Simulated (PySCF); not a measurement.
**[Eu(MeCN)]2+ at several levels of theory**

Computed with PySCF 2.14.0 (density fitting, no spin-orbit coupling) at the geometry relaxed with B3LYP:

```xyz
7
[Eu(MeCN)]2+ (singlet in the valence; each metal's 4f electrons, 7 of them, lie in its core potential, out of spins and levels)
Eu    0.0000    0.0000   -0.6362
N     0.0000    0.0000    1.8200
C     0.0000    0.0000    2.9850
C    -0.0001    0.0000    4.4278
H    -1.0398    0.0000    4.7984
H     0.5198   -0.9004    4.7984
H     0.5198    0.9004    4.7984
```

```tsv
level	basis	state	HOMO (eV)	gap (eV)	charge on Eu1 (e)	population of f-type functions on Eu1 (polarisation alone where 4f lies in the core)	dipole about the centre of mass (D)	largest force component (eV/Å)
B3LYP	Eu lcecp-0-SVP with ECP53, N def2-SVP, C def2-SVP, H def2-SVP	singlet	–	–	1.71	0.01	2.04	0.00
M06-L	the same	singlet	–	–	1.75	0.01	1.95	0.87
r2SCAN	the same	singlet	–	–	1.72	0.01	2.11	0.73
wB97X	the same	singlet	–	–	1.74	0.01	1.71	0.64
B3LYP	Eu lcecp-0-TZVP with ECP53, N def2-TZVP, C def2-TZVP, H def2-TZVP	singlet	–	–	1.81	0.01	2.16	1.06
PBE0	Eu def2-SVP with ECP28, N def2-SVP, C def2-SVP, H def2-SVP	octet	-17.81	6.72	1.72	7.00	1.98	0.22
```

In the lcecp rows the 4f levels are missing from HOMO and gap, and the state counts the valence alone.

HOMO and gap are taken over both spins. Charges are Mulliken's, which hang on the basis. The relaxation used the grid (50, 194), these runs (75, 302) or, all-electron (x2c bases, spin-free X2C Hamiltonian), (99, 590).

Problem. What does BP86 with Eu lcecp-0-SVP with ECP53, N def2-SVP, C def2-SVP, H def2-SVP give here?

Solution. state singlet, charge on Eu1 (e) 1.68, population of f-type functions on Eu1 (polarisation alone where 4f lies in the core) 0.01, dipole about the centre of mass (D) 2.29, largest force component (eV/Å) 1.51. Time: 3.9 s on 2 threads of Arm Neoverse V1 (shared host), from an already converged density.

An lcecp potential fixes the number of 4f electrons, so in runs with it no electron can move into or out of that shell.

Rows with open f shells in the valence may stand above their lowest state, and their gaps can end on f levels.
